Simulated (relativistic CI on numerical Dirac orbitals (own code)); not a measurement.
**Electric-dipole transitions in Fm⁷²⁺**

These numbers are calculated, not measured: Dirac-Coulomb-Breit CI, KLI orbitals optimised for each configuration, model QED (radiative potential, 1s self-energy scaled to tabulated hydrogen-like ionisation energies), unscaled Slater integrals (own radial code, finite nucleus).

Configuration list (outside the closed core [Ne]): 3s2 3p6 3d10, 3s2 3p6 3d9 4s, 3s2 3p6 3d9 4p, 3s2 3p6 3d9 4d, 3s2 3p5 3d10 4s, 3s2 3p6 3d9 4f, 3s2 3p6 3d8 4s2, 3s2 3p5 3d10 4p, 3s2 3p6 3d8 4s 4p, 3s2 3p5 3d10 4d, 3s2 3p6 3d9 5s, 3s2 3p6 3d8 4s 4d, 3s2 3p6 3d8 4p2, 3s2 3p5 3d10 4f, 3s 3p6 3d10 4s, 3s2 3p5 3d9 4s2, 3s2 3p6 3d9 5p, 3s2 3p6 3d8 4p 4d, 3s2 3p6 3d9 5d, 3s2 3p5 3d9 4s 4p, 3s2 3p6 3d9 5f, 3s 3p6 3d10 4p, 3s2 3p6 3d9 5g, 3s2 3p6 3d8 4d2, 3s2 3p5 3d9 4s 4d, 3s2 3p5 3d9 4p2, 3s2 3p4 3d10 4s2, 3s 3p6 3d10 4d, 3s 3p6 3d9 4s2, 3s2 3p6 3d9 6s, 3s2 3p5 3d10 5s, 3s2 3p5 3d9 4p 4d, 3s2 3p6 3d9 6p, 3s 3p6 3d10 4f, 3s2 3p5 3d10 5p, 3s2 3p6 3d9 6d. Levels of other configurations are missing.

| λ vac (nm) | Lower | Upper | A (s⁻¹) | log gf | S velocity/length |
| --- | --- | --- | --- | --- | --- |
| 0.19118 | 3s2 3p6 3d10 1S_0 [1] | 3s2 3p6 3d9 5f 1P°_1 [156] | 5.69e+14 | -0.03 | 0.95 |
| 0.19910 | 3s2 3p6 3d10 1S_0 [1] | 3s2 3p6 3d9 5f 1P°_1 [127] | 6.09e+14 | 0.04 | 0.95 |
| 0.24264 | 3s2 3p6 3d10 1S_0 [1] | 3s2 3p5 3d10 4d 1P°_1 [69] | 5.04e+14 | 0.12 | 0.98 |
| 0.25847 | 3s2 3p6 3d10 1S_0 [1] | 3s2 3p6 3d9 4f 1P°_1 [60] | 1.52e+15 | 0.66 | 0.96 |
| 0.27229 | 3s2 3p6 3d10 1S_0 [1] | 3s2 3p6 3d9 4f 1P°_1 [51] | 1.14e+15 | 0.58 | 0.95 |
| 0.56890 | 3s2 3p6 3d9 4p 3F°_4 [10] | 3s2 3p6 3d9 5d 3G_5 [103] | 3.76e+13 | 0.30 | 1.00 |
| 0.60417 | 3s2 3p6 3d9 4d 3G_4 [17] | 3s2 3p6 3d9 5f 3H°_5 [112] | 7.01e+13 | 0.63 | 0.99 |
| 0.62979 | 3s2 3p6 3d9 4d 3G_5 [25] | 3s2 3p6 3d9 5f 3H°_6 [120] | 7.57e+13 | 0.77 | 0.99 |
| 0.63116 | 3s2 3p6 3d9 4d 3F_4 [28] | 3s2 3p6 3d9 5f 3G°_5 [123] | 6.43e+13 | 0.63 | 0.99 |
| 0.69209 | 3s2 3p6 3d9 4f 3H°_4 [52] | 3s2 3p6 3d9 5g 3I_5 [165] | 1.30e+14 | 1.01 | 0.99 |
| 0.69266 | 3s2 3p6 3d9 4f 3H°_5 [38] | 3s2 3p6 3d9 5g 3I_6 [129] | 1.30e+14 | 1.08 | 0.99 |
| 0.69437 | 3s2 3p6 3d9 4f 3F°_3 [40] | 3s2 3p6 3d9 5g 3G_4 [133] | 9.18e+13 | 0.78 | 0.99 |
| 0.69484 | 3s2 3p6 3d9 4f 3G°_4 [41] | 3s2 3p6 3d9 5g 3H_5 [132] | 1.10e+14 | 0.94 | 1.00 |
| 0.69555 | 3s2 3p6 3d9 4f 3G°_3 [56] | 3s2 3p6 3d9 5g 3H_4 [169] | 1.15e+14 | 0.88 | 0.99 |
| 0.70121 | 3s2 3p6 3d9 4f 3H°_6 [42] | 3s2 3p6 3d9 5g 3I_7 [134] | 1.32e+14 | 1.16 | 0.99 |
| 0.70232 | 3s2 3p6 3d9 4f 3H°_5 [59] | 3s2 3p6 3d9 5g 3I_6 [172] | 1.32e+14 | 1.10 | 0.99 |
| 0.70365 | 3s2 3p6 3d9 4f 3F°_4 [45] | 3s2 3p6 3d9 5g 3G_5 [139] | 1.09e+14 | 0.95 | 0.99 |
| 0.70414 | 3s2 3p6 3d9 4f 3G°_4 [62] | 3s2 3p6 3d9 5g 3H_5 [174] | 1.22e+14 | 1.00 | 0.99 |
| 0.70463 | 3s2 3p6 3d9 4f 3G°_5 [47] | 3s2 3p6 3d9 5g 3H_6 [138] | 1.19e+14 | 1.06 | 0.99 |
| 0.70508 | 3s2 3p6 3d9 4f 1F°_3 [48] | 3s2 3p6 3d9 5g 3F_4 [137] | 1.02e+14 | 0.83 | 0.99 |
| 1.6362 | 3s2 3p6 3d9 4p 3F°_3 [5] | 3s2 3p6 3d9 4d 3F_3 [19] | 5.18e+12 | 0.16 | 0.97 |
| 1.6439 | 3s2 3p6 3d9 4p 3P°_2 [4] | 3s2 3p6 3d9 4d 3D_2 [18] | 6.71e+12 | 0.13 | 0.97 |
| 1.6482 | 3s2 3p6 3d9 4p 3F°_2 [8] | 3s2 3p6 3d9 4d 3G_3 [32] | 9.02e+12 | 0.41 | 1.02 |
| 1.6501 | 3s2 3p6 3d9 4p 3F°_3 [5] | 3s2 3p6 3d9 4d 3G_4 [17] | 8.95e+12 | 0.52 | 1.02 |
| 1.7861 | 3s2 3p6 3d9 4s 3D_3 [2] | 3s2 3p6 3d9 4p 3D°_3 [13] | 4.23e+12 | 0.15 | 0.99 |
| 1.8060 | 3s2 3p6 3d9 4s 3D_2 [7] | 3s2 3p6 3d9 4p 3F°_3 [21] | 7.33e+12 | 0.40 | 1.03 |
| 1.8071 | 3s2 3p6 3d9 4s 3D_3 [2] | 3s2 3p6 3d9 4p 3F°_4 [10] | 7.29e+12 | 0.51 | 1.03 |
| 1.8084 | 3s2 3p5 3d10 4s 3P°_2 [14] | 3s2 3p5 3d10 4p 3D_3 [54] | 7.33e+12 | 0.40 | 1.00 |
| 1.8095 | 3s2 3p6 3d9 4s 1D_2 [3] | 3s2 3p6 3d9 4p 1D°_2 [11] | 5.57e+12 | 0.14 | 0.99 |
| 3.6917 | 3s2 3p6 3d9 4p 3F°_4 [10] | 3s2 3p6 3d9 4d 3G_5 [25] | 1.06e+12 | 0.38 | 1.04 |

Terms are leading LS components. Brackets give the number of a level in order of energy, since labels repeat. The list gives strong lines, with weight on those to low levels, among the lowest 400 of 2285 levels, so that lines to higher ones, which can be the strongest, are missing. Levels whose partners in the same complex of configurations lie outside the list can be far off, and so can their lines. Rates are taken at the computed energies, electric ones in the length gauge. A velocity-to-length ratio far from 1 marks an uncertain rate.

At this charge energies of transitions that change n are usually good to better than 1 %, and those within a shell (Δn = 0) to a few per cent.

LS names give the leading component of a level, which can be under half, so a name can repeat, a term be missing and a line seem to break the LS rules.

Run time: the calculation behind this took 4 s on one thread (processor not recorded).
